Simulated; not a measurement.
Reaction (redistribution): `F[B]([AlH2])[SiH3]` + `C[SiH2][SiH](F)Cl` → `C[SiH2][B]([AlH2])[SiH3]` + `F[SiH](F)Cl`

Gas-phase electronic energies from the program, PBE0-D4/def2-TZVP geometries. CCSD(T)/CBS is the MP2 limit (def2-TZVPP, def2-QZVPP) plus CCSD(T) − MP2 in def2-TZVPP, frozen cores. One conformer a species, not always the lowest.

`F[B]([AlH2])[SiH3]`:

Z-matrix (Å, degrees):
```
Si
B 1 2.050
H 1 1.489 2 116.1
H 1 1.493 2 108.3 3 122.9
H 1 1.493 2 107.7 3 -122.3
Al 2 2.170 1 122.1 3 -174.7
F 2 1.332 1 118.1 3 5.5
H 6 1.592 2 120.6 1 89.7
H 6 1.592 2 120.9 1 -86.8
```

`C[SiH2][SiH](F)Cl`:

Z-matrix (Å, degrees):
```
C
Si 1 1.872
H 1 1.092 2 110.6
H 1 1.092 2 110.5 3 -120.1
H 1 1.092 2 110.7 3 120.1
Si 2 2.340 1 110.1 3 178.1
H 2 1.489 1 111.5 3 59.8
H 2 1.489 1 111.6 3 -61.3
Cl 6 2.056 2 108.4 1 -54.5
F 6 1.600 2 110.1 1 62.6
H 6 1.483 2 116.9 1 -175.3
```

`C[SiH2][B]([AlH2])[SiH3]`:

Z-matrix (Å, degrees):
```
C
Si 1 1.887
H 1 1.092 2 111.3
H 1 1.092 2 109.7 3 -119.7
H 1 1.092 2 110.9 3 120.8
B 2 2.004 1 105.0 3 -60.1
H 2 1.493 1 109.0 3 62.9
H 2 1.493 1 109.5 3 179.5
Si 6 1.996 2 114.0 1 -83.9
Al 6 2.089 2 122.3 1 95.0
H 9 1.491 6 114.3 2 26.1
H 9 1.490 6 116.3 2 152.8
H 9 1.497 6 102.4 2 -90.2
H 10 1.593 6 119.6 2 -82.6
H 10 1.592 6 121.1 2 96.4
```

`F[SiH](F)Cl`:

Z-matrix (Å, degrees):
```
Si
F 1 1.577
Cl 1 2.018 2 109.0
F 1 1.577 2 107.6 3 118.1
H 1 1.465 2 109.8 3 -122.4
```

```tsv
species	HF/def2-TZVPP energy (Eh)
`F[B]([AlH2])[SiH3]`	-657.95238
`C[SiH2][SiH](F)Cl`	-1178.39203
`C[SiH2][B]([AlH2])[SiH3]`	-888.15432
`F[SiH](F)Cl`	-948.20781
```

Q: Work out ΔE.

A: ΔE = (-888.15432) + (-948.20781) − (-657.95238) − (-1178.39203) = -0.01772 Eh = -0.48 eV. CCSD(T)/CBS gives -0.54 eV.

Largest T1 diagnostic among the species: 0.015.

The D4 term adds −0.05 eV with B3LYP and −0.03 eV with PBE0; it sums over pairs of atoms, weighted by their polarisabilities, and B3LYP, whose exchange is more repulsive, gets the larger term. In def2-TZVPP, CCSD(T) changes the Hartree–Fock value by −0.04 eV (the triples alone add +0.00 eV) and MP2 changes it by −0.10 eV. From PBE to PBE0 (25 % exact exchange), in def2-TZVPP and without D4, ΔE moves by −0.08 eV.

B3LYP here is the variant with VWN-RPA as its local correlation; programs differ in this.

Wall times of runs on species here (5 to 15 atoms): PBE0-D4/def2-TZVPP single point (4 runs), 3.4 to 5.5 s each on 2 to 4 threads; MP2/def2-QZVPP single point (4 runs), 15 to 43 s each on 2 to 4 threads; PBE0-D4/def2-TZVP relaxation (4 runs), 26 to 95 s each on 2 to 4 threads; PBE0-D4/def2-TZVP vibrational analysis (2 runs), 52 s to 2.2 min each on 2 threads; CCSD(T)/def2-TZVPP single point (4 runs), 21 s to 19 min each on 2 to 4 threads. They ran on Arm Neoverse V1 or Arm Neoverse V2 (where recorded). Some hosts were shared with other jobs. The program was a development build.
